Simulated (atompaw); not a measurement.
**Logarithmic derivatives: phosphorus (P), PAW (atompaw)**

P (Z = 15), PAW, made with atompaw 4.2.0.5 (PBEsol, scalar-relativistic). Core [Ne], reference 3s1.75 3p3.25. Waves: 3s (bound): rc 1.55 bohr; 3s channel at 0.55 Ry: rc 1.35 bohr; 3p (bound): rc 1.55 bohr; 3p channel at -0.1 Ry: rc 1.55 bohr. Local part: troulliermartins scheme with l = 2 at -0.5 Ry, radius 1.05 bohr. Core correction: smooth core density matched at 0.85 bohr. Augmentation charge: besselshape compensation charge, radius 1.40 bohr; PAW radius 1.55 bohr; waves and projectors: custom rrkj gramschmidtortho.

The phase is arctan(r·u′/u) with u = r·R(r), unwrapped; energies in Ry, scanned from -3 to 5 Ry. A pole is an energy at which the radial function vanishes at the test radius. The pseudo phase is shifted by a multiple of π to meet the all-electron one at the reference energy, and phase errors are pseudo minus all-electron; the curves can meet again beyond the range given. Levels narrower than the energy grid can be missing from the lists of poles.

```
channel  radius (bohr)  reference energy (Ry)  poles, all-electron  poles, pseudo  unbroken range about the reference energy with phases within 0.05 rad  phase error 1 Ry above the reference energy (rad)
      s           1.56                  -1.04                 4.90           4.87                                                        the whole range                                             -0.000
      p           1.56                  -0.41                 none           none                                                        the whole range                                             -0.000
```

Note: ghost state, extra bound levels that the all-electron valence spectrum of the same l lacks: s at -48.4 eV. A true bound ghost makes a file unfit for plane-wave use.

Phases in the s channel:

```json
{"E (Ry)": "-3.00", "all-electron": "0.963", "pseudo": "0.963"}
{"E (Ry)": "-2.52", "all-electron": "0.851", "pseudo": "0.851"}
{"E (Ry)": "-2.04", "all-electron": "0.685", "pseudo": "0.685"}
{"E (Ry)": "-1.56", "all-electron": "0.433", "pseudo": "0.433"}
{"E (Ry)": "-1.08", "all-electron": "0.066", "pseudo": "0.066"}
{"E (Ry)": "-0.60", "all-electron": "-0.363", "pseudo": "-0.363"}
{"E (Ry)": "-0.12", "all-electron": "-0.728", "pseudo": "-0.728"}
{"E (Ry)": "0.36", "all-electron": "-0.979", "pseudo": "-0.979"}
{"E (Ry)": "0.84", "all-electron": "-1.143", "pseudo": "-1.143"}
{"E (Ry)": "1.32", "all-electron": "-1.255", "pseudo": "-1.255"}
{"E (Ry)": "1.80", "all-electron": "-1.335", "pseudo": "-1.335"}
{"E (Ry)": "2.28", "all-electron": "-1.395", "pseudo": "-1.395"}
{"E (Ry)": "2.76", "all-electron": "-1.441", "pseudo": "-1.441"}
{"E (Ry)": "3.24", "all-electron": "-1.479", "pseudo": "-1.479"}
{"E (Ry)": "3.72", "all-electron": "-1.510", "pseudo": "-1.511"}
{"E (Ry)": "4.20", "all-electron": "-1.537", "pseudo": "-1.538"}
{"E (Ry)": "4.68", "all-electron": "-1.561", "pseudo": "-1.562"}
```

Time and hardware: the atompaw run behind this took 1.2 s of wall time on one thread (processor not recorded).
